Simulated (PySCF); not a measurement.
C3H6O, charge -1, doublet, at a GFN2-xTB geometry (a state made from the parent by changing its charge; the spin is typed, not shown lowest) (in this run its highest filled SCF level lies above zero, so its values depend strongly on the basis, on diffuse functions most of all). Base run: BLYP/STO-3G (PySCF).

Geometry (Å):
```xyz
10

C     -1.2300    -0.0182    -0.7040
C     -0.0229     0.1639     0.2050
C      1.2887     0.1631    -0.5671
O     -0.0590    -0.2703     1.4441
H     -1.2256    -0.9784    -1.2646
H     -1.2788     0.7801    -1.4593
H     -2.1469     0.0086    -0.1140
H      2.1233     0.3160     0.1181
H      1.4819    -0.7836    -1.1175
H      1.3041     0.9660    -1.3189
```
Charge -1, spin multiplicity 2.
Orbitals are unrestricted.
All else is at PySCF's defaults.
Base energy -190.35414 Eh.

Variants of this job, named by their change:

```csv
change,ΔE vs base (mEh),grid points,electrons on the grid
base,0.000,115288,32.99999
"grids.atom_grid = (30, 110)",-0.147,24624,33.00084
"grids.atom_grid = (50, 194)",-0.013,66008,32.99990
grids.level = 0,-25.109,8064,33.00407
grids.level = 1,-0.007,35552,32.99994
grids.level = 4,-0.003,208336,33.00000
grids.radi_method = mura_knowles,0.000,110104,32.99999
"grids.atom_grid = (99, 590)",-0.003,324448,33.00000
small_rho_cutoff = 0,0.000,115288,32.99999
grids.radi_method = delley,0.000,124216,32.99999
grids.level = 2,-0.001,77064,32.99999
```

Open shells are given as the SCF converged; they aren't shown to be the lowest states, and a large step between rows can be another state.
